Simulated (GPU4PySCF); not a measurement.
Cu(MeCN)4 (C8H12CuN4), SMILES CC#[N]->[Cu+](<-[N]#CC)(<-[N]#CC)<-[N]#CC, charge +1, multiplicity 1. Heavy atoms are numbered as in [Cu+:1](<-[N:4]#[C:3][CH3:2])(<-[N:10]#[C:9][CH3:8])(<-[N:16]#[C:15][CH3:14])<-[N:22]#[C:21][CH3:20]. Hydrogens are named by the atom that carries them.

Geometry optimised at PBE0-D3(BJ)/def2-TZVP. The multiplicity is an assumed one; other spin states were not compared. The isomer is the one that the SMILES or the coordinates give; other isomers of the formula were not compared.

All values below come from GPU4PySCF with PBE/def2-TZVPD.

Atomic charges (e), one atom of each kind:

```tsv
atom	IAO	meta-Löwdin
Cu1	0.80	0.78
C2 (CH3)	-0.48	-0.37
C3	0.21	0.17
N4	-0.31	-0.28
H on C2	0.21	0.18
```
